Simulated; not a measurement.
Values are calculated unless marked as measured or tabulated.
H, configuration 1s1. Level of theory: non-relativistic Kohn-Sham, PBEsol, spin-polarised, spherical densities, point nucleus; open shells are filled with parallel spins first (a radial shooting solver on a logarithmic mesh with Libxc functionals).

Normalised radial functions P(r) = r R(r), r in bohr:

r         1s up
0.08604  0.1569
0.1002   0.1801
0.1166   0.2062
0.1357   0.2354
0.158    0.2679
0.184    0.3038
0.2142   0.3429
0.2493   0.3852
0.2903   0.4301
0.3379   0.4769
0.3965   0.5272
0.4616   0.5744
0.5374   0.6190
0.6256   0.6590
0.7284   0.6914
0.8479   0.7136
0.9871   0.7226
1.149    0.7157
1.338    0.6912
1.557    0.6482
1.813    0.5878
2.111    0.5127
2.477    0.4235
2.884    0.3357
3.357    0.2519
3.908    0.1777
4.55     0.1167
5.296    0.0703
6.166    0.0384

1s up: eigenvalue -7.391 eV, 0 radial nodes, <r> = 1.56 bohr, 90 % of the charge inside 2.80 bohr.

Cost: the run behind this needed 0.04 s on one thread (processor not recorded).
